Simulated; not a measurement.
Reaction (cleavage of the Si–Si bond): `[SiH3][SiH]1BO1` + `[CH3][In]([NH2])[OH]` → `[CH3][In]([NH2])[O][SiH3]` + `B1O[SiH2]1`

Calculated with an electronic-structure code (gas phase, PBE0-D4/def2-TZVP geometries, no zero-point term in ΔE). CCSD(T)/CBS is the MP2 limit (def2-TZVPP, def2-QZVPP) plus CCSD(T) − MP2 in def2-TZVPP, frozen cores. DFT in def2-TZVPP. B3LYP here is the variant with VWN-RPA as its local correlation; programs differ in this. def2 core potentials past Kr. For In outer-core shells are correlated without core-valence functions, which leaves a few kJ/mol of doubt a bond. Each species was taken in one conformer, which may not be the lowest.

`[SiH3][SiH]1BO1`:

Cartesian coordinates in Å:
```
Si 1.520 -0.171 -0.613
Si -0.693 -0.514 0.037
B -1.909 0.857 0.569
O -1.098 0.373 1.513
H 1.704 -0.737 -1.977
H 1.800 1.288 -0.645
H 2.472 -0.838 0.314
H -1.043 -1.950 0.199
H -2.755 1.692 0.603
```

`[CH3][In]([NH2])[OH]`:

Z-matrix (Å, degrees):
```
C
In 1 2.128
H 1 1.089 2 109.1
H 1 1.090 2 110.3 3 120.5
H 1 1.090 2 109.9 3 -119.6
N 2 2.021 1 130.5 3 -161.1
O 2 1.997 1 117.3 3 12.9
H 6 1.009 2 118.6 1 -162.7
H 6 1.009 2 119.4 1 -24.9
H 7 0.959 2 113.5 1 -176.6
```

`[CH3][In]([NH2])[O][SiH3]`:

Cartesian coordinates in Å:
```
C 0.398 -2.621 -0.709
In 0.008 -0.767 0.245
N -0.334 -0.117 2.112
O 0.181 0.836 -0.944
Si -0.001 2.437 -0.799
H 1.355 -2.551 -1.226
H -0.383 -2.812 -1.445
H 0.428 -3.438 0.010
H -0.689 0.822 2.210
H -0.765 -0.724 2.793
H -0.884 2.974 -1.874
H -0.621 2.815 0.512
H 1.308 3.147 -0.885
```

`B1O[SiH2]1`:

```xyz
6

B     0.255    0.269    1.091
O     0.716   -0.782    0.401
Si   -0.341    0.078   -0.701
H     0.456    0.629    2.207
H    -1.488   -0.764   -1.114
H     0.403    0.570   -1.885
```

Q: Is it downhill or uphill in electronic energy at CCSD(T)/CBS, and by how much? (Estimate.)

A: The calculation gave: Downhill: ΔE = -25.6 kcal/mol.

Q: What do these levels give: PBE0-D4, B3LYP-D4, B2PLYP, PBE-QIDH, SCS-MP2/def2-TZVPP, HF/def2-QZVPP? (Estimate.)

A: The calculation gave: PBE0-D4 -21.2, B3LYP-D4 -25.0, B2PLYP -26.1, PBE-QIDH -24.7, SCS-MP2/def2-TZVPP -28.6, HF/def2-QZVPP -32.6 kcal/mol.

Largest T1 diagnostic among the species: 0.017.

From BLYP to BHLYP (50 % exact exchange), in def2-TZVPP and without D4, ΔE moves by −5.5 kcal/mol. In def2-TZVPP, CCSD(T) changes the Hartree–Fock value by +6.2 kcal/mol (the triples alone add +0.9 kcal/mol) and MP2 changes it by +4.6 kcal/mol.

Wall-clock times of runs on species here (6 to 13 atoms): PBE0-D4/def2-TZVPP single point (4 runs), 1.5 to 3.3 s each on 2 to 4 threads, plus one NVIDIA H100 GPU for one of the runs; MP2/def2-QZVPP single point (4 runs), 3.4 to 19 s each on 2 to 4 threads, plus one NVIDIA H100 GPU for one of the runs; PBE0-D4/def2-TZVP relaxation (4 runs), 12 to 38 s each on 2 to 4 threads, plus one NVIDIA H100 GPU for one of the runs; PBE0-D4/def2-TZVP vibrational analysis (4 runs), 34 s to 1.8 min each on 2 to 4 threads, plus one NVIDIA H100 GPU for one of the runs. They ran on various AMD EPYC and Arm Neoverse processors. The hosts and some GPUs were shared with other jobs. The program was a development build.
